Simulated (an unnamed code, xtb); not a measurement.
**Ranking isomers of C2H9FSi2**

4 gas-phase structures of C2H9FSi2, from a drawn sample of its isomers (lower ones may exist). Each was relaxed with GFN2-xTB; where two conformers were screened, the lower at r2SCAN-D4/def2-SVP is listed:

A. `C[C@@H]([SiH3])[SiH2]F`, a singlet
B. `CC[SiH2][SiH2]F`, a singlet
C. `F[SiH2]CC[SiH3]`, a singlet
D. `C[SiH2][Si@H](C)F`, a singlet

Task: Which do you expect lowest at r2SCAN-D4/def2-SVP, and how would the others follow?

Result: Calculated order at r2SCAN-D4/def2-SVP: D (0.0), A (42.6), C (52.8), B (63.4) kJ/mol.

Energies above the lowest of each column, in kJ/mol; the last columns are at B3LYP-D3(BJ)/def2-SVP geometries (a dash: not run or not comparable):

| structure | GFN2-xTB | HF/STO-3G | r2SCAN-D4/def2-SVP | B3LYP-D3(BJ)/def2-SVP | CCSD(T)/def2-SVP + ΔMP2/def2-TZVPP |
| --- | --- | --- | --- | --- | --- |
| D | 39.3 | 0.0 | 0.0 | 0.0 | 0.0 |
| A | 0.7 | 66.2 | 42.6 | 39.9 | 38.8 |
| C | 0.0 | 59.9 | 52.8 | 48.3 | 46.5 |
| B | 17.2 | 58.4 | 63.4 | 54.0 | – |

CCSD(T)/def2-SVP + ΔMP2/def2-TZVPP puts D lowest of those it was run on; GFN2-xTB picks C. Flexible structures stand in one conformer each, not always the lowest. Frequencies (GFN2-xTB) were run for A, C, D alone. ΔMP2 is the change of the MP2 energy from the smaller to the larger basis.

Over these structures GFN2-xTB departs from r2SCAN-D4/def2-SVP by 32.4 kJ/mol on average once a common shift is removed. The r2SCAN-D4/def2-SVP energy: about 3.5 s on a shared host (unnamed code, xtb 6.7.1).

Hardware for the timed runs behind this: 2 threads of Intel Xeon at 2.7 GHz. The machines were shared with other jobs.
